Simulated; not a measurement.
The numbers below are computed, except where a source is named.
Neutral barium, configuration [Xe] 6s2 (the NIST ground configuration).

Level of theory: Dirac Kohn-Sham, LDA (Slater exchange, Perdew-Wang correlation), spin-unpolarised, spherical densities, finite nucleus; Fermi nuclear charge, rms radius 4.8378 fm (a radial shooting solver on a logarithmic mesh with Libxc functionals).

Energy parts (eV):
| part | energy |
|---|---|
| total | -221302.94 |
| kinetic | 236163.70 |
| electron-nucleus | -538354.24 |
| Hartree | 86108.56 |
| exchange-correlation | -5220.96 |

Orbitals (lengths in bohr, moments of r in powers of bohr; <r^-3> diverges for s and p1/2; r(90%) holds 90 % of the orbital's charge):
| orbital | occ. | eigenvalue (eV) | <r^-3> | <1/r> | r(90%) | small-component weight |
|---|---|---|---|---|---|---|
| 1s1/2 | 2 | -37186.62 | - | 60.64 | 0.0461 | 4.27e-02 |
| 2s1/2 | 2 | -5876.658 | - | 14.24 | 0.170 | 9.22e-03 |
| 2p1/2 | 2 | -5538.578 | - | 14.23 | 0.151 | 9.26e-03 |
| 2p3/2 | 4 | -5157.347 | 6289 | 12.99 | 0.159 | 8.74e-03 |
| 3s1/2 | 2 | -1240.017 | - | 5.113 | 0.429 | 2.78e-03 |
| 3p1/2 | 2 | -1097.762 | - | 5.029 | 0.424 | 2.73e-03 |
| 3p3/2 | 4 | -1024.111 | 1245 | 4.719 | 0.440 | 2.59e-03 |
| 3d3/2 | 4 | -773.4542 | 202.4 | 4.583 | 0.415 | 2.47e-03 |
| 3d5/2 | 6 | -757.7357 | 185.4 | 4.504 | 0.420 | 2.43e-03 |
| 4s1/2 | 2 | -242.9560 | - | 2.105 | 0.971 | 8.44e-04 |
| 4p1/2 | 2 | -191.2278 | - | 2.000 | 1.02 | 7.80e-04 |
| 4p3/2 | 4 | -175.7514 | 262.1 | 1.898 | 1.06 | 7.33e-04 |
| 4d3/2 | 4 | -91.1061 | 34.53 | 1.671 | 1.20 | 5.91e-04 |
| 4d5/2 | 6 | -88.4786 | 31.32 | 1.646 | 1.22 | 5.79e-04 |
| 5s1/2 | 2 | -33.7599 | - | 0.8114 | 2.36 | 1.80e-04 |
| 5p1/2 | 2 | -20.2676 | - | 0.7067 | 2.73 | 1.39e-04 |
| 5p3/2 | 4 | -18.1509 | 35.49 | 0.6703 | 2.87 | 1.28e-04 |
| 5d3/2 | 0 | -2.2080 | 1.687 | 0.3819 | 5.65 | 4.23e-05 |
| 5d5/2 | 0 | -2.0837 | 1.486 | 0.3727 | 5.80 | 4.04e-05 |
| 6s1/2 | 2 | -3.3464 | - | 0.2665 | 6.93 | 2.17e-05 |
| 6p1/2 | 0 | -1.3830 | - | 0.2019 | 9.16 | 1.23e-05 |
| 6p3/2 | 0 | -1.2360 | 2.483 | 0.1930 | 9.55 | 1.13e-05 |

The highest occupied level is 6s1/2 at -3.346 eV. The electron density at the nucleus is 3.214e+05 e/bohr^3. For comparison, the ionisation energy in NIST's Atomic Spectra Database is 5.212 eV (measured). In exact Kohn-Sham theory the highest level is minus the ionisation energy, but local and semilocal functionals leave it too shallow, through self-interaction and a potential that decays too fast; potentials with the right tail come closer.

The calculation behind this took 0.18 s on one thread (processor not recorded).
